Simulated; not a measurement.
Question: Lr LIV, 50 electrons, occupied as [Kr] 4d10 4f4. All-electron calculation, Dirac Kohn-Sham, BLYP, spin-unpolarised, spherical densities, finite nucleus; open shells fill j = l - 1/2 first; Fermi nuclear charge, rms radius 5.95 fm (estimated from 0.836 A^(1/3) + 0.57 fm). Program: a radial shooting solver on a logarithmic mesh with Libxc functionals. Some entries of the table are withheld. Estimate them.

| orbital | occ. | eigenvalue (hartree) | <r> (bohr) |
|---|---|---|---|
| 1s1/2 | 2 | -5728.023 | 0.01143 |
| 2s1/2 | 2 | -1195.580 | 0.04703 |
| 2p1/2 | 2 | -1162.729 | 0.03732 |
| 2p3/2 | 4 | -911.5516 | 0.04916 |
| 3s1/2 | 2 | -381.0320 | 0.1227 |
| 3p1/2 | 2 | -365.6998 | 0.1143 |
| 3p3/2 | 4 | -305.3793 | 0.1349 |
| 3d3/2 | 4 | (1) | 0.1155 |
| 3d5/2 | 6 | (2) | 0.1213 |
| 4s1/2 | 2 | -163.7096 | 0.2544 |
| 4p1/2 | 2 | -156.5854 | (3) |
| 4p3/2 | 4 | -137.8337 | (4) |
| 4d3/2 | 4 | -126.8641 | 0.2711 |
| 4d5/2 | 6 | -123.3779 | 0.2797 |
| 4f5/2 | 4 | -109.9530 | 0.2531 |
| 4f7/2 | 0 | -108.8650 | 0.2570 |
| 5s1/2 | 0 | -89.67224 | 0.4529 |
| 5p1/2 | 0 | -86.27311 | 0.4538 |
| 5p3/2 | 0 | -78.79118 | 0.4996 |

Answer: 
(1) 3d3/2 eigenvalue (hartree): -281.6043
(2) 3d5/2 eigenvalue (hartree): -270.2580
(3) 4p1/2 <r> (bohr): 0.2496
(4) 4p3/2 <r> (bohr): 0.2826

Run time: the calculation behind this took 0.12 s (wall time) on one thread (processor not recorded).
